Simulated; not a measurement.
Nudged elastic band run: CH8BFN2O

The input (input.yaml):

```yaml
crystal:
  periodic: [false, false, false]
  atoms:
    - { symbol: B, position_ang: [-0.145414, 0.193462, 0.296458] }
    - { symbol: O, position_ang: [-1.037353, 0.031939, 1.400592] }
    - { symbol: H, position_ang: [-1.482752, -0.816195, 1.304444] }
    - { symbol: F, position_ang: [1.13574, -0.384407, 0.436753] }
    - { symbol: "N", position_ang: [-0.712829, -0.061936, -1.034154] }
    - { symbol: H, position_ang: [-1.629452, 0.301323, -1.262052] }
    - { symbol: H, position_ang: [-0.102185, -0.060129, -1.841865] }
    - { symbol: "N", position_ang: [0.27734, 1.831659, 0.545477] }
    - { symbol: H, position_ang: [1.107684, 2.025721, -0.014888] }
    - { symbol: C, position_ang: [-0.794858, 2.788063, 0.2746] }
    - { symbol: H, position_ang: [-1.646224, 2.523578, 0.91423] }
    - { symbol: H, position_ang: [-0.490475, 3.82808, 0.461562] }
    - { symbol: H, position_ang: [-1.096918, 2.67081, -0.774274] }
    - { symbol: H, position_ang: [0.567896, 1.875529, 1.524216] }
basis:
  gaussian: { orbitals: cc-pVDZ }
hamiltonian:
  xc: pbe0
  dispersion: d4
neb:
  order_check: false
  images: 7
  f_tol: 0.03
  max_iterations: 60
  final_atoms:
    - { symbol: B, position_ang: [0.4734209, 0.58707527, -0.53089634] }
    - { symbol: O, position_ang: [-1.62100092, 0.36357105, 2.10545741] }
    - { symbol: H, position_ang: [-1.31777356, -0.04485031, 1.27381737] }
    - { symbol: F, position_ang: [1.64195032, -0.08483875, -0.70533316] }
    - { symbol: "N", position_ang: [-0.74063612, -0.16090575, -0.64184949] }
    - { symbol: H, position_ang: [-0.68438617, -1.08363049, -1.05549149] }
    - { symbol: H, position_ang: [-1.59800243, 0.31677411, -0.89236921] }
    - { symbol: "N", position_ang: [0.52694754, 1.9464927, -0.19109052] }
    - { symbol: H, position_ang: [1.43112698, 2.39793762, -0.20531361] }
    - { symbol: C, position_ang: [-0.61285444, 2.79735895, 0.0701117] }
    - { symbol: H, position_ang: [-1.10902224, 3.15540902, -0.85165912] }
    - { symbol: H, position_ang: [-1.34785681, 2.25942977, 0.68960765] }
    - { symbol: H, position_ang: [-0.30246196, 3.68634557, 0.63873351] }
    - { symbol: H, position_ang: [-0.7892511, 0.61132823, 2.52737429] }
  initial_path:
    images:
      - { positions_ang: [[-0.145414, 0.193462, 0.296458], [-1.037353, 0.031939, 1.400592], [-1.482752, -0.816195, 1.304444], [1.13574, -0.384407, 0.436753], [-0.712829, -0.061936, -1.034154], [-1.629452, 0.301323, -1.262052], [-0.102185, -0.060129, -1.841865], [0.27734, 1.831659, 0.545477], [1.107684, 2.025721, -0.014888], [-0.794858, 2.788063, 0.2746], [-1.646224, 2.523578, 0.91423], [-0.490475, 3.82808, 0.461562], [-1.096918, 2.67081, -0.774274], [0.567896, 1.875529, 1.524216]] }
      - { positions_ang: [[-0.08755176, 0.1535111, 0.22424222], [-0.83249803, 0.00237268, 1.48469148], [-1.40085071, -0.7195199, 1.4512122], [1.1828539, -0.25616451, 0.21759609], [-0.80966918, -0.03948083, -1.02312006], [-1.65464602, 0.02055147, -1.21137914], [-0.39699257, 0.17329883, -1.78212916], [0.20064354, 1.81010833, 0.58402869], [0.87572549, 1.99879994, 0.41993791], [-0.69899529, 2.80759621, 0.16311842], [-1.35539621, 2.52069992, 0.38042984], [-0.71655918, 3.6879728, 0.38392256], [-0.73399061, 2.91973434, -0.60641707], [0.37812664, 1.66801661, 1.54496503]] }
      - { positions_ang: [[-0.02968952, 0.11356019, 0.15202645], [-0.62764306, -0.02719364, 1.56879095], [-1.31894942, -0.62284479, 1.59798039], [1.22996779, -0.12792202, -0.00156083], [-0.90650935, -0.01702565, -1.01208612], [-1.67984004, -0.26022007, -1.16070628], [-0.69180015, 0.40672665, -1.72239331], [0.12394709, 1.78855766, 0.62258038], [0.64376699, 1.97187887, 0.85476383], [-0.60313258, 2.82712943, 0.05163683], [-1.06456843, 2.51782185, -0.15337033], [-0.94264337, 3.5478656, 0.30628312], [-0.37106323, 3.16865869, -0.43856015], [0.18835727, 1.46050422, 1.56571407]] }
      - { positions_ang: [[0.02817272, 0.07360929, 0.07981067], [-0.42278809, -0.05675995, 1.65289043], [-1.23704813, -0.52616969, 1.74474859], [1.27708169, 0.00032046, -0.22071774], [-1.00334953, 0.00542952, -1.00105218], [-1.70503406, -0.5409916, -1.11003342], [-0.98660772, 0.64015448, -1.66265747], [0.04725063, 1.76700699, 0.66113207], [0.41180848, 1.94495781, 1.28958974], [-0.50726987, 2.84666264, -0.05984475], [-0.77374064, 2.51494377, -0.68717049], [-1.16872755, 3.4077584, 0.22864368], [-0.00813584, 3.41758303, -0.27070322], [-0.00141209, 1.25299184, 1.5864631]] }
      - { positions_ang: [[0.08603496, 0.03365838, 0.0075949], [-0.21793311, -0.08632627, 1.73698991], [-1.15514684, -0.42949458, 1.89151678], [1.32419559, 0.12856295, -0.43987465], [-1.10018971, 0.02788469, -0.99001824], [-1.73022808, -0.82176313, -1.05936056], [-1.28141529, 0.87358231, -1.60292163], [-0.02944583, 1.74545633, 0.69968375], [0.17984997, 1.91803674, 1.72441566], [-0.41140716, 2.86619586, -0.17132634], [-0.48291286, 2.51206569, -1.22097065], [-1.39481173, 3.2676512, 0.15100423], [0.35479154, 3.66650738, -0.10284629], [-0.19118145, 1.04547945, 1.60721213]] }
      - { positions_ang: [[0.18288145, 0.17201261, -0.12702791], [-0.56870007, 0.02614806, 1.82910678], [-1.19580352, -0.33333351, 1.73709193], [1.40363427, 0.07521253, -0.50623928], [-1.01030131, -0.01931292, -0.90297606], [-1.4687676, -0.88722997, -1.05839329], [-1.36056208, 0.73438026, -1.42528352], [0.10965251, 1.79571542, 0.47699018], [0.49266922, 2.03801196, 1.24198334], [-0.46176898, 2.84898663, -0.11096683], [-0.6394402, 2.67290153, -1.12864277], [-1.383073, 3.01559584, 0.28565509], [0.19047817, 3.67146693, 0.08254866], [-0.34069886, 0.93694164, 1.83725267]] }
      - { positions_ang: [[0.27972793, 0.31036683, -0.26165072], [-0.91946702, 0.13862239, 1.92122366], [-1.2364602, -0.23717244, 1.58266708], [1.48307295, 0.0218621, -0.5726039], [-0.92041291, -0.06651053, -0.81593387], [-1.20730713, -0.95269681, -1.05742602], [-1.43970886, 0.59517821, -1.24764542], [0.24875086, 1.84597451, 0.25429662], [0.80548847, 2.15798718, 0.75955102], [-0.5121308, 2.8317774, -0.05060732], [-0.79596755, 2.83373736, -1.03631489], [-1.37133427, 2.76354049, 0.42030594], [0.02616479, 3.67642647, 0.26794361], [-0.49021627, 0.82840384, 2.06729321]] }
      - { positions_ang: [[0.37657441, 0.44872105, -0.39627353], [-1.27023397, 0.25109672, 2.01334054], [-1.27711688, -0.14101138, 1.42824222], [1.56251163, -0.03148832, -0.63896853], [-0.83052452, -0.11370814, -0.72889168], [-0.94584665, -1.01816365, -1.05645876], [-1.51885564, 0.45597616, -1.07000731], [0.3878492, 1.89623361, 0.03160305], [1.11830772, 2.2779624, 0.27711871], [-0.56249262, 2.81456818, 0.00975219], [-0.95249489, 2.99457319, -0.943987], [-1.35959554, 2.51148513, 0.5549568], [-0.13814858, 3.68138602, 0.45333856], [-0.63973369, 0.71986603, 2.29733375]] }
      - { positions_ang: [[0.4734209, 0.58707527, -0.53089634], [-1.62100092, 0.36357105, 2.10545741], [-1.31777356, -0.04485031, 1.27381737], [1.64195032, -0.08483875, -0.70533316], [-0.74063612, -0.16090575, -0.64184949], [-0.68438617, -1.08363049, -1.05549149], [-1.59800243, 0.31677411, -0.89236921], [0.52694754, 1.9464927, -0.19109052], [1.43112698, 2.39793762, -0.20531361], [-0.61285444, 2.79735895, 0.0701117], [-1.10902224, 3.15540902, -0.85165912], [-1.34785681, 2.25942977, 0.68960765], [-0.30246196, 3.68634557, 0.63873351], [-0.7892511, 0.61132823, 2.52737429]] }
```

Run as:

```bash
$ dft run input.yaml --threads 4 --pin off --max-ram 5120MiB --backend cpu --events-out ev --progress --plain --runs-dir out
```

Output, in part (warnings, iteration lines, the closing report on the highest movable image, with atoms numbered from 0):

```
NEB end point (image 0): max|allowed force component| = 1.018e-2 eV/Å (the criterion of neb.relax_end_points is 1.000e-2)
NEB end point (image 8): max|allowed force component| = 1.943e-2 eV/Å (the criterion of neb.relax_end_points is 1.000e-2)
NEB iter   1: max|band force component| = 8.044e1 eV/Å  barrier→ = 43.3682 eV  barrier← = 43.0784 eV  Δτ_max = 0.2000 Å  (242 SCF iters)
NEB iter   2: max|band force component| = 1.954e1 eV/Å  barrier→ = 12.8859 eV  barrier← = 12.5961 eV  Δτ_max = 0.2000 Å  (240 SCF iters)
NEB iter   3: max|band force component| = 1.208e1 eV/Å  barrier→ = 6.4380 eV  barrier← = 6.1483 eV  Δτ_max = 0.2000 Å  (205 SCF iters)
NEB iter   4: max|band force component| = 4.873e0 eV/Å  barrier→ = 1.8451 eV  barrier← = 1.5553 eV  Δτ_max = 0.2000 Å  (216 SCF iters)
NEB iter   5: max|band force component| = 3.125e0 eV/Å  barrier→ = 1.5526 eV  barrier← = 1.2628 eV  Δτ_max = 0.1916 Å  (207 SCF iters)
NEB iter   6: max|band force component| = 2.053e0 eV/Å  barrier→ = 1.4731 eV  barrier← = 1.1833 eV  Δτ_max = 0.2000 Å  (208 SCF iters)
NEB iter   7: max|band force component| = 4.305e0 eV/Å  barrier→ = 1.5966 eV  barrier← = 1.3068 eV  Δτ_max = 0.1002 Å  (207 SCF iters)
NEB iter   8: max|band force component| = 1.056e0 eV/Å  barrier→ = 1.3552 eV  barrier← = 1.0654 eV  Δτ_max = 0.1999 Å  (202 SCF iters)
NEB iter   9: max|band force component| = 7.570e-1 eV/Å  barrier→ = 1.1357 eV  barrier← = 0.8459 eV  Δτ_max = 0.2000 Å  (203 SCF iters)
NEB iter  10: max|band force component| = 9.155e-1 eV/Å  barrier→ = 0.8837 eV  barrier← = 0.5939 eV  Δτ_max = 0.0997 Å  (204 SCF iters)
NEB iter  11: max|band force component| = 1.316e0 eV/Å  barrier→ = 0.7241 eV  barrier← = 0.4343 eV  Δτ_max = 0.0501 Å  (198 SCF iters)
NEB iter  12: max|band force component| = 6.937e-1 eV/Å  barrier→ = 0.6084 eV  barrier← = 0.3186 eV  Δτ_max = 0.0504 Å  (208 SCF iters)
NEB iter  13: max|band force component| = 5.451e-1 eV/Å  barrier→ = 0.5820 eV  barrier← = 0.2922 eV  Δτ_max = 0.0501 Å  (199 SCF iters)
NEB iter  14: max|band force component| = 3.021e-1 eV/Å  barrier→ = 0.5385 eV  barrier← = 0.2487 eV  CI = image 5  Δτ_max = 0.1003 Å  (199 SCF iters)
NEB iter  15: max|band force component| = 1.090e0 eV/Å  barrier→ = 0.6480 eV  barrier← = 0.3583 eV  CI = image 5  Δτ_max = 0.0501 Å  (200 SCF iters)
NEB iter  16: max|band force component| = 1.051e0 eV/Å  barrier→ = 0.6826 eV  barrier← = 0.3928 eV  CI = image 5  Δτ_max = 0.1025 Å  (197 SCF iters)
NEB iter  17: max|band force component| = 9.843e-1 eV/Å  barrier→ = 0.7572 eV  barrier← = 0.4675 eV  CI = image 5  Δτ_max = 0.1977 Å  (189 SCF iters)
NEB iter  18: max|band force component| = 1.097e0 eV/Å  barrier→ = 0.9071 eV  barrier← = 0.6173 eV  CI = image 5  Δτ_max = 0.1984 Å  (195 SCF iters)
NEB iter  19: max|band force component| = 1.194e0 eV/Å  barrier→ = 1.0098 eV  barrier← = 0.7200 eV  CI = image 5  Δτ_max = 0.1019 Å  (199 SCF iters)
NEB iter  20: max|band force component| = 6.526e-1 eV/Å  barrier→ = 1.0466 eV  barrier← = 0.7568 eV  CI = image 5  Δτ_max = 0.1008 Å  (202 SCF iters)
NEB iter  21: max|band force component| = 6.124e-1 eV/Å  barrier→ = 1.0360 eV  barrier← = 0.7462 eV  CI = image 5  Δτ_max = 0.1008 Å  (205 SCF iters)
NEB iter  22: max|band force component| = 5.513e-1 eV/Å  barrier→ = 1.0592 eV  barrier← = 0.7694 eV  CI = image 5  Δτ_max = 0.0999 Å  (210 SCF iters)
NEB iter  23: max|band force component| = 4.988e-1 eV/Å  barrier→ = 1.1090 eV  barrier← = 0.8192 eV  CI = image 5  Δτ_max = 0.1014 Å  (206 SCF iters)
NEB iter  24: max|band force component| = 3.767e-1 eV/Å  barrier→ = 1.1180 eV  barrier← = 0.8283 eV  CI = image 5  Δτ_max = 0.1006 Å  (205 SCF iters)
NEB iter  25: max|band force component| = 4.482e-1 eV/Å  barrier→ = 1.1015 eV  barrier← = 0.8117 eV  CI = image 5  Δτ_max = 0.0503 Å  (203 SCF iters)
NEB iter  26: max|band force component| = 1.288e-1 eV/Å  barrier→ = 1.0939 eV  barrier← = 0.8041 eV  CI = image 5  Δτ_max = 0.1006 Å  (190 SCF iters)
NEB iter  27: max|band force component| = 1.766e-1 eV/Å  barrier→ = 1.0942 eV  barrier← = 0.8044 eV  CI = image 5  Δτ_max = 0.1003 Å  (190 SCF iters)
NEB iter  28: max|band force component| = 2.186e-1 eV/Å  barrier→ = 1.0935 eV  barrier← = 0.8037 eV  CI = image 5  Δτ_max = 0.0500 Å  (201 SCF iters)
NEB iter  29: max|band force component| = 1.510e-1 eV/Å  barrier→ = 1.0930 eV  barrier← = 0.8032 eV  CI = image 5  Δτ_max = 0.1017 Å  (192 SCF iters)
NEB iter  30: max|band force component| = 8.021e-1 eV/Å  barrier→ = 1.0929 eV  barrier← = 0.8031 eV  CI = image 5  Δτ_max = 0.0503 Å  (198 SCF iters)
NEB iter  31: max|band force component| = 3.494e-1 eV/Å  barrier→ = 1.0929 eV  barrier← = 0.8031 eV  CI = image 5  Δτ_max = 0.1002 Å  (200 SCF iters)
NEB iter  32: max|band force component| = 5.940e-1 eV/Å  barrier→ = 1.0929 eV  barrier← = 0.8031 eV  CI = image 5  Δτ_max = 0.0500 Å  (196 SCF iters)
NEB iter  33: max|band force component| = 8.480e-2 eV/Å  barrier→ = 1.0929 eV  barrier← = 0.8031 eV  CI = image 5  Δτ_max = 0.0999 Å  (191 SCF iters)
NEB iter  34: max|band force component| = 4.320e-1 eV/Å  barrier→ = 1.0929 eV  barrier← = 0.8031 eV  CI = image 5  Δτ_max = 0.0506 Å  (193 SCF iters)
NEB iter  35: max|band force component| = 1.195e-1 eV/Å  barrier→ = 1.0929 eV  barrier← = 0.8031 eV  CI = image 5  Δτ_max = 0.1006 Å  (192 SCF iters)
NEB iter  36: max|band force component| = 8.461e-1 eV/Å  barrier→ = 1.0929 eV  barrier← = 0.8031 eV  CI = image 5  Δτ_max = 0.0507 Å  (190 SCF iters)
NEB iter  37: max|band force component| = 1.983e-1 eV/Å  barrier→ = 1.0929 eV  barrier← = 0.8031 eV  CI = image 5  Δτ_max = 0.0995 Å  (192 SCF iters)
NEB iter  38: max|band force component| = 1.264e-1 eV/Å  barrier→ = 1.0929 eV  barrier← = 0.8031 eV  CI = image 5  Δτ_max = 0.0999 Å  (189 SCF iters)
NEB iter  39: max|band force component| = 5.815e-1 eV/Å  barrier→ = 1.0929 eV  barrier← = 0.8031 eV  CI = image 5  Δτ_max = 0.0500 Å  (192 SCF iters)
NEB iter  40: max|band force component| = 1.013e-1 eV/Å  barrier→ = 1.0929 eV  barrier← = 0.8031 eV  CI = image 5  Δτ_max = 0.0343 Å  (189 SCF iters)
NEB iter  41: max|band force component| = 6.333e-2 eV/Å  barrier→ = 1.0929 eV  barrier← = 0.8031 eV  CI = image 5  Δτ_max = 0.0323 Å  (171 SCF iters)
NEB iter  42: max|band force component| = 7.344e-2 eV/Å  barrier→ = 1.0929 eV  barrier← = 0.8031 eV  CI = image 5  Δτ_max = 0.0121 Å  (180 SCF iters)
NEB iter  43: max|band force component| = 1.590e-2 eV/Å  barrier→ = 1.0929 eV  barrier← = 0.8031 eV  CI = image 5  Δτ_max = 0.0000 Å  (360 SCF iters)
Total energy: -9580.95088451 eV, -352.0934508039 hartree
Atom 0 at     0.023888     0.330998     0.150530 Å, force     0.000015    -0.000014     0.000018 eV/Å
Atom 1 at    -0.615750    -0.178819     1.561838 Å, force     0.000030     0.000002     0.000006 eV/Å
Atom 2 at    -1.554371    -0.329582     1.378776 Å, force    -0.000001     0.000007    -0.000011 eV/Å
Atom 3 at     1.286504    -0.240704     0.076239 Å, force     0.000002    -0.000001    -0.000016 eV/Å
Atom 4 at    -0.969234     0.112753    -0.918318 Å, force    -0.000002     0.000018     0.000007 eV/Å
Atom 5 at    -0.921467    -0.842580    -1.271003 Å, force    -0.000000    -0.000003     0.000000 eV/Å
Atom 6 at    -0.800503     0.711448    -1.725312 Å, force    -0.000005    -0.000010    -0.000005 eV/Å
Atom 7 at     0.099462     1.795825     0.697970 Å, force    -0.000058     0.000042    -0.000024 eV/Å
Atom 8 at     1.063290     2.061903     0.893350 Å, force     0.000006    -0.000013     0.000012 eV/Å
Atom 9 at    -0.642218     2.872544     0.064560 Å, force     0.000021    -0.000004    -0.000003 eV/Å
Atom 10 at    -1.674124     2.541065    -0.118014 Å, force     0.000001     0.000003    -0.000001 eV/Å
Atom 11 at    -0.674761     3.764735     0.708754 Å, force     0.000001     0.000002    -0.000002 eV/Å
Atom 12 at    -0.210169     3.171386    -0.907417 Å, force     0.000005    -0.000001    -0.000002 eV/Å
Atom 13 at    -0.460345     0.976524     1.639144 Å, force    -0.000015    -0.000026     0.000019 eV/Å
Dipole moment:    -0.353911     0.464770    -0.081022 e Å
```

The run converged. The profile has 2 maxima (images 1, 5) with wells between them (image 2): this band takes more than one step, which may be the mechanism or a detour left from its start path. A structure lower than the first end lies on the path between it and the top, so the climb from that side starts below the end, which may itself be a saddle point or a shallow side well. A vibrational analysis at the climbing image gives one clearly imaginary mode, 1119i cm⁻¹: a first-order saddle point. The orbitals stay closed-shell, which can raise the energy where a bond breaks towards radicals; this wasn't checked here.

Final band (atoms are numbered from 1 in the order of the input):

| image | path coordinate (Å) | energy (eV) | B1–O2 (Å) | N8–H14 (Å) | O2–H14 (Å) |
| --- | --- | --- | --- | --- | --- |
| 0 | 0.00 | 0.00 | 1.43 | 1.02 | 2.45 |
| 1 | 0.94 | 0.02 | 1.43 | 1.02 | 2.28 |
| 2 | 1.87 | -0.02 | 1.43 | 1.02 | 2.22 |
| 3 | 2.81 | 0.06 | 1.43 | 1.02 | 2.16 |
| 4 | 3.74 | 0.10 | 1.43 | 1.02 | 2.19 |
| 5 | 4.68 | 1.09 | 1.63 | 1.37 | 1.17 |
| 6 | 6.44 | 0.34 | 2.99 | 2.22 | 0.97 |
| 7 | 8.20 | 0.34 | 3.18 | 3.08 | 0.96 |
| 8 | 9.96 | 0.29 | 3.37 | 3.30 | 0.96 |

Run time: 11 min on 4 threads of Arm Neoverse V1 (shared host), peak memory 0.33 GiB.
